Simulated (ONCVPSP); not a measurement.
## Cutoff test, astatine (At), ONCV

astatine, optimised norm-conserving Vanderbilt (ONCV), made with ONCVPSP 4.0.1 (BLYP, scalar-relativistic). Core [Xe] 4f14, reference 5d10 6s2 6p5. Waves: 6s: rc 1.70 bohr, ncon 4, nbas 8, qcut 3.2 1/bohr, 2 projectors, debl 2.1 Ha; 6p: rc 2.35 bohr, ncon 3, nbas 7, qcut 3.5 1/bohr, 2 projectors, debl 3.5 Ha; 5d: rc 1.85 bohr, ncon 5, nbas 9, qcut 9.7 1/bohr, 2 projectors, debl 2.1 Ha. Local part: polynomial inside 1.55 bohr (lpopt 5, dvloc0 1 Ha). Core correction: polynomial model core, fcfact 0.65.

Q: For each optimised wave give the share of its norm inside rc, the residual kinetic energy above qcut (Ha) and the cutoffs (Ha) for errors of 10, 1, 0.1 and 0.01 mHa per electron.

A:

| wave | norm inside rc | residual KE | 10 mHa | 1 mHa | 0.1 mHa | 0.01 mHa |
| --- | --- | --- | --- | --- | --- | --- |
| 6s | 0.371 | 2.1e-02 | 6.5 | 29.9 | 55.1 | 62.8 |
| s projector 2 | 0.082 | 3.3e-02 | 7.5 | 47.7 | 80.8 | 101.0 |
| 6p | 0.440 | 5.6e-04 | 1.8 | 5.4 | 24.6 | 42.1 |
| p projector 2 | 0.118 | 4.4e-02 | 8.0 | 33.8 | 48.4 | 85.5 |
| 5d | 0.945 | 1.3e-08 | 24.2 | 29.9 | 34.8 | 38.9 |
| d projector 2 | 0.147 | 6.1e-08 | 21.7 | 28.3 | 34.0 | 38.9 |

The occupied waves need 30 Ha and 55 Ha for 1 and 0.1 mHa. Note: no bound ghost flagged; GHOST(+) flagged for s at 9.5 eV, p at 98.3 eV.

Run time: the ONCVPSP run behind this took 5.8 s (wall time) on one thread (processor not recorded).
